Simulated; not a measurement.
Reactions of C₂H₉OPSi (`CC[SiH](O)P`).

Calculated with an electronic-structure code (gas phase, PBE0-D4/def2-TZVP geometries, no zero-point term in ΔE). CCSD(T)/CBS adds triple-zeta CCSD(T) − MP2 to the extrapolated MP2 energy (def2 sets, frozen cores). This one scheme is used for every species. DFT in def2-TZVPP. B3LYP here is the variant with VWN-RPA as its local correlation; programs differ in this. def2 core potentials past Kr. For Te outer-core shells are correlated without core-valence functions, which leaves a few kJ/mol of doubt a bond. Each species was taken in one conformer, which may not be the lowest.

| reaction | MP2/CBS(def2) (kcal/mol) | PBE-D4 (kcal/mol) | B3LYP-D4 (kcal/mol) | CCSD(T)/CBS(def2) (kcal/mol) |
| --- | --- | --- | --- | --- |
| `CC[SiH](O)P` + `[OH][AlH2]` → `[AlH2][O]P` + `CC[SiH2]O` | 8.7 | 11.1 | 6.4 | 8.1 |
| `CC[SiH](O)P` + H₂Te → `P[TeH]` + `CC[SiH2]O` | -4.1 | -1.6 | -2.8 | -2.8 |
| `CC[SiH](O)P` + `Cl[SiH]1CO1` → `C[Si]1(Cl)CO1` + `C[SiH](O)P` | -17.5 | -17.0 | -17.0 | -16.9 |
| `CC[SiH](O)P` + `COBO` → `CC[SiH2]P` + `COB(O)O` | -6.4 | -7.6 | -7.3 | -7.2 |
| `CC[SiH](O)P` + `[NH2][Al]([F])[F]` → `CC[SiH](O)F` + `[NH2][Al]([F])[PH2]` | -0.6 | -1.3 | -1.4 | -1.4 |
| `CC[SiH](O)P` + `C1N[SiH2]1` → `PN1C[SiH2]1` + `CC[SiH2]O` | 5.5 | 8.9 | 5.0 | 6.4 |
| `CC[SiH](O)P` + `[SiH3][SiH3]` → `[SiH3]P` + `CC[SiH](O)[SiH3]` | 2.4 | 2.4 | 2.1 | 2.3 |
| `CC[SiH](O)P` + `[SiH3]B1C[SiH2]1` → `PB1C[SiH2]1` + `CC[SiH](O)[SiH3]` | 0.6 | -1.4 | -1.3 | 0.0 |
| `CC[SiH](O)P` + `C[SiH2]O` → `C[SiH2]OP` + `CC[SiH2]O` | 8.4 | 11.0 | 6.5 | 8.0 |
| `CC[SiH](O)P` + `OB(F)F` → `FB(F)OP` + `CC[SiH2]O` | 13.1 | 15.1 | 10.8 | 12.4 |

Largest T1 diagnostic: 0.017, for `PB1C[SiH2]1`.

Wall-clock times of runs on species here (3 to 15 atoms): PBE-D4/def2-TZVPP single point (26 runs), 0.3 to 7.5 s each on 2 to 4 threads, plus one NVIDIA H100 GPU for one of the runs; PBE0-D4/def2-TZVP vibrational analysis (21 runs), 1.5 s to 4.9 min each on 2 to 4 threads. They ran on various AMD EPYC, Arm Neoverse and Intel Xeon processors (where recorded). Some hosts and some GPUs were shared, and the program was a development build.
